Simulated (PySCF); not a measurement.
Computed data sheet: `C[N+](C)(C)COC(F)F`

Species: C5H12F2NO (charge +1).
Numbering: `[CH3:1][N+:2]([CH3:3])([CH3:4])[CH2:5][O:6][CH:7]([F:8])[F:9]` (hydrogens: H10, H11, H12 on C1; H13, H14, H15 on C3; H16, H17, H18 on C4; H19, H20 on C5; H21 on C7)

Geometry (PBE0-D3(BJ)/def2-SVP, Å), atoms numbered from 1 in this order:
```xyz
21
C5H12F2NO angstrom
C     -2.625   -0.617    0.360
N     -1.212   -0.673   -0.110
C     -1.109   -0.073   -1.472
C     -0.743   -2.090   -0.151
C     -0.371    0.100    0.877
O      0.955    0.034    0.498
C      1.607    1.238    0.321
F      1.042    1.913   -0.693
F      1.480    1.987    1.413
H     -2.962    0.427    0.371
H     -2.689   -1.042    1.370
H     -3.250   -1.200   -0.326
H     -1.443    0.970   -1.433
H     -1.745   -0.650   -2.154
H     -0.066   -0.114   -1.801
H     -1.343   -2.638   -0.887
H     -0.868   -2.538    0.843
H      0.315   -2.101   -0.435
H     -0.760    1.128    0.910
H     -0.514   -0.386    1.854
H      2.661    1.019    0.104
```

Structural features include: ether and C–F bond.

PBE0-D3(BJ)/def2-SVP geometry optimisation, gas phase (PySCF):

- Point group: C1
- Rotational constants A, B, C: 2.971, 0.966, 0.920 GHz

**B3LYP/def2-SVPD ground state, ΔSCF and vertical TDDFT (core frozen in the response) (PySCF)**

* HOMO energy: -13.72 eV
* LUMO energy: -3.99 eV
* HOMO–LUMO gap: 9.73 eV
* Lowest singlet excitation: 8.87 eV (140 nm, f = 0.009)
* Strongest line among the 10 lowest singlet transitions: S4 at 9.94 eV (125 nm, f = 0.049)
* Lowest triplet excitation (Tamm–Dancoff): 8.72 eV
* Static isotropic polarisability: 70.6 au
* Vertical ionisation energy: 16.16 eV
* Vertical electron affinity: 2.54 eV
* Electronic spatial extent ⟨r²⟩ about the centre of nuclear charge: 1337 bohr²

B97-2/pcSseg-1 ground state and GIAO shieldings, non-relativistic (PySCF):

- 13C chemical shifts (computed TMS as zero) by class: 117.3 (C7), 83.9 (C5), 50.7 (C1/C3/C4) ppm
- 1H chemical shifts (computed TMS as zero) by class: 6.43 (H21), 4.59 (H19/H20), 3.00 (H10/H11/H12/H13/H14/H15/H16/H17/H18) ppm
- Isotropic shieldings of nuclei other than C and H, by class: 181 (N2), 212 (O6), 274 (F8/F9) ppm

From delta-SCF UKS SCAN, pcX-2 on the ionised atom, pcseg-1 elsewhere, spin-free X2C (PySCF):

- Core binding energies: C1s 297.2 (C1/C3/C4), C1s 298.7 (C5), C1s 301.6 (C7), N1s 413.2 (N2), O1s 544.4 (O6), F1s 697.6 (F8/F9) eV

Monoisotopic mass of the ion (most abundant isotopes, electron mass counted): 140.0881 u.

The rotational constants make it an asymmetric top with κ = (2B − A − C)/(A − C) = -0.96, nearer the prolate limit (−1). The largest Löwdin shares of the LUMO are 0.15 on C1, 0.10 on C4, 0.09 on C3 and 0.08 on C5. The polarisability is 10.46 Å³ as a volume (1 au = 0.148185 Å³), or 0.95 au for each of the 74 electrons. The principal polarisabilities are 66.0, 67.0 and 78.7 au; their mean is the isotropic value. The 10 singlets span 8.87 to 10.51 eV, and their oscillator strengths add up to 0.12. The vertical singlet–triplet gap S1 − T1 is 0.15 eV (TDDFT singlet less Tamm–Dancoff triplet; S1: HOMO→LUMO, weight 0.97; T1: HOMO→LUMO, weight 0.94). With B = h/(8π²I), that is 505.379 GHz u Å² over I, the principal moments of inertia are 170.1, 522.9 and 549.1 u Å² (most abundant isotopes). The largest Löwdin shares of the HOMO are 0.58 on O6, 0.10 on F8, 0.09 on C5 and 0.06 on H20.

 NMR classes are plain means over equivalent atoms (diastereotopic ones count apart unless rotation or inversion swaps them), as if these changed places fast; in this geometry the members of some classes differ.

One conformer stands for the species.

Timing: 4 timed runs behind this (inputs of 21 atoms) needed 64 s to 16 min of wall time each, on one thread (processor not recorded). Of these: B97-2/pcSseg-1 NMR shielding, 64 s; PBE0-D3(BJ)/def2-SVP geometry optimisation, 5.6 min; TDDFT B3LYP/def2-SVPD, 16 min. This isn't a like-for-like benchmark.
